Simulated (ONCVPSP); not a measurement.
# Ra: excitation energies, all-electron against ONCV

* Element: radium
* Generator: ONCVPSP 4.0.1
* Type: optimised norm-conserving Vanderbilt (ONCV)
* Functional: PBE
* Relativity: scalar-relativistic
* Frozen core: [Xe] 4f14 5d10
* Valence charge: 10
* Reference configuration: 6s2 6p6 7s1.75 7p0.25
* Partial waves: 6s+7s: rc 2.90 bohr, ncon 4, nbas 8, qcut 3.3 1/bohr, 3 projectors, debl 0.5 Ha; 6p+7p: rc 3.50 bohr, ncon 3, nbas 7, qcut 5 1/bohr, 2 projectors; d scattering state at 0.46 Ha: rc 3.00 bohr, ncon 4, nbas 8, qcut 3.4 1/bohr, 2 projectors, debl 2.2 Ha
* Local potential: polynomial inside 1.95 bohr (lpopt 5, dvloc0 4 Ha)
* Core correction: Teter function, fcfact 3.75, rcfact 1.25

In the d channel the program set the typed energies aside and used 0.050, 2.250 Ha.

Energies are relative to the spin-unpolarised reference configuration 6s2 6p6 7s1.75 7p0.25; without spin polarisation the order of configurations can differ from experiment.

(1) Give the all-electron excitation energy and the error of the potential for: 6s2 6p6 7s2 7p0; 6s2 6p6 7s1 7p0; 6s2 6p6 7s0 7p0; 6s2 6p6 7s0 7p1.

Levels in the configuration 6s2 6p6 7s0 7p0:

```tsv
level	all-electron (eV)	pseudo (eV)
6s	-47.244	-47.296
6p	-28.659	-28.658
```

Note: no bound ghost flagged; GHOST(+) flagged for s at 105.0 eV.

Answers

(1)

```json
{"valence configuration": "6s2 6p6 7s2 7p0", "charge": "0", "ΔE all-electron (eV)": "-0.572", "error AE − PS (meV)": "-0.1"}
{"valence configuration": "6s2 6p6 7s1 7p0", "charge": "+1", "ΔE all-electron (eV)": "4.874", "error AE − PS (meV)": "-1.1"}
{"valence configuration": "6s2 6p6 7s0 7p0", "charge": "+2", "ΔE all-electron (eV)": "15.021", "error AE − PS (meV)": "-3.8"}
{"valence configuration": "6s2 6p6 7s0 7p1", "charge": "+1", "ΔE all-electron (eV)": "7.933", "error AE − PS (meV)": "-2.2"}
```

Cost: the ONCVPSP run behind this took 8.8 s on one thread (processor not recorded).
